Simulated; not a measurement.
Cost against result

Saddle point of C2H8BN, closed shell (C₂H₈BN ([CH3][BH][NH][CH3]) → CH₄BN ([BH][N][CH3]) + CH₄; bonds formed: C2–H5; bonds broken: B1–C2, N3–H5), PBE0-D4/def2-TZVP structure:

```json
{"atom": "B1", "x (Å)": "-0.4819", "y (Å)": "-0.4924", "z (Å)": "0.2020"}
{"atom": "C2", "x (Å)": "0.9300", "y (Å)": "-1.5306", "z (Å)": "0.6708"}
{"atom": "N3", "x (Å)": "-0.0172", "y (Å)": "0.6599", "z (Å)": "-0.2825"}
{"atom": "C4", "x (Å)": "-0.6903", "y (Å)": "1.8158", "z (Å)": "-0.7885"}
{"atom": "H5", "x (Å)": "0.9080", "y (Å)": "-0.3441", "z (Å)": "0.1632"}
{"atom": "H6", "x (Å)": "-1.4913", "y (Å)": "-1.0908", "z (Å)": "0.4401"}
{"atom": "H7", "x (Å)": "0.7268", "y (Å)": "-2.4089", "z (Å)": "0.0604"}
{"atom": "H8", "x (Å)": "0.6973", "y (Å)": "-1.6991", "z (Å)": "1.7208"}
{"atom": "H9", "x (Å)": "2.0135", "y (Å)": "-1.3464", "z (Å)": "0.6113"}
{"atom": "H10", "x (Å)": "-0.4187", "y (Å)": "2.7044", "z (Å)": "-0.2088"}
{"atom": "H11", "x (Å)": "-0.3919", "y (Å)": "2.0127", "z (Å)": "-1.8235"}
{"atom": "H12", "x (Å)": "-1.7844", "y (Å)": "1.7195", "z (Å)": "-0.7653"}
```

Barriers are electronic and count from the start structure reached by relaxing down the imaginary mode.

Basis: as named in each row; cores frozen in the correlated methods. B3LYP uses VWN-RPA correlation. Extrapolation: Hartree–Fock as exp(−7.88 √X), correlation as X^−2.97.

Times are rough, for one single point on 4 threads of a shared host (Intel Xeon 6975P-C).

The estimate by CCSD(T) at an estimated basis limit (MP2 extrapolated from triple and quadruple zeta, plus CCSD(T) − MP2 in triple zeta) is 3.503 eV.

| method | basis | time (s) | barrier (eV) | method less estimate |
| --- | --- | --- | --- | --- |
| HF | STO-3G | under 1 | 6.139 | 2.637 |
| PBE-D4 | STO-3G | under 1 | 4.414 | 0.911 |
| B3LYP-D4 | 6-31G | under 1 | 3.807 | 0.304 |
| SPW92 | def2-SVP | under 1 | 3.000 | -0.503 |
| SPW92 | def2-TZVPP | under 1 | 3.032 | -0.470 |
| PBE-D4 | def2-SVP | under 1 | 3.121 | -0.382 |
| PBE0-D4 | def2-SVP | under 1 | 3.381 | -0.122 |
| PBE-D4 | def2-TZVPP | under 1 | 3.145 | -0.357 |
| BLYP-D4 | def2-TZVPP | under 1 | 3.280 | -0.223 |
| PBE0-D4 | def2-TZVPP | 1 | 3.388 | -0.115 |
| BHLYP-D4 | def2-TZVPP | 1 | 3.754 | 0.251 |
| B3LYP-D4 | def2-TZVPP | 1 | 3.467 | -0.036 |
| CAM-B3LYP-D4 | def2-TZVPP | 1 | 3.560 | 0.057 |
| r2SCAN-D4 | def2-TZVPP | 2 | 3.327 | -0.176 |
| r2SCAN0-D4 | def2-TZVPP | 2 | 3.487 | -0.015 |
| wB97M-V | def2-SVP | 2 | 3.469 | -0.034 |
| CCSD(T) | def2-SVP | 2 | 3.579 | 0.076 |
| B2PLYP | def2-TZVPP | 3 | 3.479 | -0.024 |
| PBE-QIDH | def2-TZVPP | 3 | 3.511 | 0.008 |
| wB97M-V | def2-TZVPP | 3 | 3.488 | -0.015 |
| wB97X-V | def2-TZVPP | 3 | 3.557 | 0.054 |
| B97M-V | def2-TZVPP | 3 | 3.486 | -0.016 |
| RPA on PBE | def2-TZVPP | 3 | 3.505 | 0.002 |
| MP2 | def2-QZVPP | 13 | 3.400 | -0.103 |
| CCSD(T) | def2-TZVPP | 27 | 3.520 | 0.018 |

All methods are single points on the PBE0-D4 structures.

T1 diagnostic: at most 0.013.

Labels in which every atom is bracketed show which atoms are joined, not bond orders.
